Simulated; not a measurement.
`CCO[SiH3]` + `[NH2][ZnH]` → `C[CH2][Zn][NH2]` + `O[SiH3]`  (formal exchange of groups at a C–O bond)

Computed with an electronic-structure code on PBE0-D4/def2-TZVP structures; ΔE is electronic, products minus reactants. CCSD(T)/CBS adds triple-zeta CCSD(T) − MP2 to the extrapolated MP2 energy (def2 sets, frozen cores). Functionals use def2-TZVPP. Scalar relativity is left out up to krypton. Each species was taken in one conformer, which may not be the lowest.

```csv
level,ΔE (kJ/mol)
revPBE-D4,-44.7
CAM-B3LYP-D4,-37.7
ωB97M-V,-43.9
PBE-QIDH,-49.7
BLYP,-46.4
HF/def2-SVP,-19.4
MP2/def2-SVP,-44.3
MP2/CBS(def2),-63.1
```

Task: What does CCSD(T)/CBS give? (Best estimate.)

Result: The calculation gave: -52.8 kJ/mol. The listed levels differ from it by 8.1, 15.1, 8.9, 3.1, 6.4, 33.4, 8.5, -10.3 kJ/mol.

Task: What do rigid-rotor, harmonic-oscillator terms from PBE0-D4/def2-TZVP frequencies (298.15 K, 1 bar) make of the CCSD(T)/CBS value? (An estimate is asked.)

Result: The calculation gave: ΔZPE = +3.2 kJ/mol, ΔH = -47.8 kJ/mol, ΔS = 15 J/(mol·K), ΔG = -52.2 kJ/mol. Modes under 50 cm⁻¹ make the entropy rough.

Largest T1 diagnostic among the species: 0.016.

In def2-TZVPP, CCSD(T) changes the Hartree–Fock value by −22.6 kJ/mol (the triples alone add −2.2 kJ/mol) and MP2 by −32.8 kJ/mol. At CCSD(T), def2-SVP lies +17.8 kJ/mol from the extrapolated value and def2-TZVPP +4.8 kJ/mol. From BLYP to BHLYP (50 % exact exchange), in def2-TZVPP and without D4, ΔE moves by +8.0 kJ/mol.

Wall times of runs on species here (5 to 12 atoms): revPBE-D4/def2-TZVPP single point (4 runs), 0.8 to 2.4 s each; PBE0-D4/def2-TZVPP single point (4 runs), 1 to 3.6 s each; wB97M-V/def2-TZVPP single point (4 runs), 3.9 to 14 s each; PBE0-D4/def2-TZVP vibrational analysis (4 runs), 22 s to 2.7 min each. They ran on 2 to 4 threads of Arm Neoverse V1 (where recorded). Some hosts were shared, so the times are rough. The program was a development build.
